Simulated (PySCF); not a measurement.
Compound: C5H7F3N (doublet state).
SMILES with atom numbers: `[F:1][C:2]([F:3])([F:4])[C@@H:5]1[CH:6][CH2:7][CH2:8][NH:9]1` (hydrogens: H10 on C5; H11 on C6; H12, H13 on C7; H14, H15 on C8; H16 on N9)

Structure used (GFN2-xTB), in Å, numbered top down from 1:
```xyz
16
C5H7F3N angstrom
F      2.129    1.074    0.324
C      1.986   -0.259    0.244
F      2.547   -0.766    1.350
F      2.738   -0.664   -0.789
C      0.522   -0.668    0.079
C     -0.080   -0.103   -1.162
C     -1.333    0.603   -0.832
C     -1.595    0.134    0.613
N     -0.293   -0.183    1.191
H      0.519   -1.774    0.081
H      0.373   -0.174   -2.129
H     -1.201    1.694   -0.869
H     -2.150    0.359   -1.514
H     -2.180   -0.791    0.598
H     -2.116    0.868    1.224
H      0.126    0.657    1.580
```

The hyperfine couplings belong to this conformer and change with its torsions.

Computed, not measured: UKS B3LYP, pcH-1 on C F H N, non-relativistic, mean-field spin-orbit, GIAO in PySCF. The structure is a single GFN2-xTB conformer in the gas phase; no vibrational or solvent corrections. Couplings are sensitive to structure, and on GFN2-xTB geometries they can be far from those on DFT ones. The SCF solution wasn't tested for stability.

Principal values of hyperfine tensors in MHz (contact and dipolar terms together), for some of the nuclei:

```csv
atom,isotope,A1,A2,A3
H12,1H,144.99,146.98,159.25
C6,13C,8.89,9.29,253.19
H13,1H,74.99,76.09,88.77
H11,1H,-103.36,-64.75,-25.27
C2,13C,54.48,55.38,66.11
C5,13C,-35.32,-34.05,-31.43
C7,13C,-36.12,-32.66,-32.00
F3,19F,-3.42,-3.21,21.92
```

Q: Give the isotropic coupling of each nucleus in MHz and in mT (g = 2.0027), and the anisotropic part.

A: a_iso = (A1 + A2 + A3)/3, Ti = Ai − a_iso; 1 mT corresponds to 28.031 MHz.

```
atom  a_iso (MHz)  a_iso (mT)      T1      T2      T3
 H12       150.40       5.366   -5.42   -3.43    8.85
  C6        90.46       3.227  -81.57  -81.17  162.73
 H13        79.95       2.852   -4.96   -3.86    8.82
 H11       -64.46      -2.300  -38.90   -0.29   39.19
  C2        58.65       2.093   -4.17   -3.28    7.45
  C5       -33.60      -1.199   -1.72   -0.45    2.17
  C7       -33.59      -1.198   -2.53    0.93    1.60
  F3         5.09       0.182   -8.52   -8.31   16.82
```

Q: What spin density at the nucleus of H13 lies behind its contact coupling (g_N = 5.58569)?

A: a_FC = 800.24 MHz bohr³ × g_N × ρ(0)/(2S). With a_FC = 79.95 MHz and 2S = 1, ρ(0) = 0.01789 bohr⁻³. In magnitude that is 5.6 % of the 1/π = 0.318 of a free hydrogen atom.

Q: H10 (1H, g_N = 5.58569) isn't in the table. Its spin density at the nucleus is 0.02519 bohr⁻³. What is its contact coupling?

A: By the same relation, a_FC = 112.6 MHz. Its full tensor has the principal values 107.16, 109.07, 121.52 MHz.

Q: Which nucleus of the table has the largest anisotropic coupling, and what is its form?

A: C6: -81.6, -81.2, 162.7 MHz, axial, in the ratio −1:−1:+2, the form that spin in one p orbital centred on that nucleus gives.

Q: In a single crystal, with the field along each principal axis of the tensor of C6 in turn, what first-order splitting does this nucleus give (isotropic g, quadrupole terms neglected)?

A: 2 lines (I = 1/2), spaced by |A_i|/(g × 13.996): 0.32, 0.33, 9.03 mT along the axes of A1, A2 and A3.

The PySCF run behind this (16 atoms in its input) needed 87 s (wall time) on one thread of Arm Neoverse V1, with a peak memory of 0.98 GiB. The host was shared, so the time is rough.
